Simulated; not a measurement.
Consider the cleavage of the Si–Sn bond: `[CH3][SnH]([AlH2])[SiH3]` + `O[AsH2]` → `[SiH3]O[AsH2]` + `[CH3][SnH2][AlH2]`.

Calculated with an electronic-structure code (gas phase, PBE0-D4/def2-TZVP geometries, no zero-point term in ΔE). CCSD(T)/CBS is the MP2 limit (def2-TZVPP, def2-QZVPP) plus CCSD(T) − MP2 in def2-TZVPP, frozen cores. DFT in def2-TZVPP. Elements past krypton have def2 core potentials. For As, Sn outer-core shells are correlated without core-valence functions, which leaves a few kJ/mol of doubt a bond. Scalar relativity is left out up to krypton.

CCSD(T)/CBS gives -56.7 kJ/mol.

Another level gave -72.0 kJ/mol. Which?
A. revPBE-D4/def2-TZVPP
B. BHLYP/def2-TZVPP
C. r2SCAN0/def2-TZVPP
D. MP2/def2-TZVPP

B. BHLYP -72.0, r2SCAN0 -56.8, revPBE-D4 -40.1, MP2/def2-TZVPP -61.7 kJ/mol.

Largest T1 diagnostic among the species: 0.012.

In def2-TZVPP, CCSD(T) changes the Hartree–Fock value by +25.4 kJ/mol (the triples alone add +3.6 kJ/mol) and MP2 changes it by +24.9 kJ/mol. From PBE to PBE0 (25 % exact exchange), in def2-TZVPP and without D4, ΔE moves by −6.7 kJ/mol. Leaving LDA and LC-ωPBE aside and taking each functional with its dispersion term where it has one, the values, not all of them listed here, spread over 31.0 kJ/mol, from BHLYP-D4 to PBE-D4. LDA lies −4.1 kJ/mol from PBE without D4.

CCSD(T)/CBS has its own doubt, a few kJ/mol and more with outer-core shells, so smaller differences from it don't rank the levels.

Wall-clock times of runs on species here (5 to 13 atoms): revPBE-D4/def2-TZVPP single point (4 runs), 0.9 to 3.1 s each; PBE0-D4/def2-TZVP vibrational analysis (4 runs), 28 s to 3.9 min each. They ran on 2 to 4 threads of Arm Neoverse V1 (where recorded). Some hosts were shared, so the times are rough. The program was a development build.
